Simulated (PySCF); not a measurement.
Here is a job for PySCF.
```python
from pyscf import gto, scf, dft, solvent

mol = gto.Mole()
mol.atom = '''
    Ge    0.17820493   -0.97952960    0.10829729
    Br    0.81806829    1.27700871    0.09018701
    S    -2.00414445   -0.70869642   -0.39150633
    H    -2.26863656   -2.01121513   -0.35795711
'''
mol.basis = '6-31g'
mol.verbose = 4
mol.build()

mf = dft.RKS(mol)
mf.xc = 'pbe0'
mf = mf.PCM()
mf.with_solvent.method = 'IEF-PCM'
mf.with_solvent.eps = 4.7113
mf.kernel()
mf.analyze()
```

Task: Give the total energy at the level PBE0/6-31G, IEF-PCM(chloroform) (PySCF).

Result: -5048.5426 Eh

Task: Give the number of basis functions at the level PBE0/6-31G, IEF-PCM(chloroform).

Result: 69

Task: Predict the HOMO-LUMO gap from PBE0/6-31G, IEF-PCM(chloroform).

Result: 4.56 eV

Task: Give the dipole moment at the level PBE0/6-31G, IEF-PCM(chloroform).

Result: 4.37 D

Task: What HOMO energy does PBE0/6-31G, IEF-PCM(chloroform) give?

Result: -7.40 eV
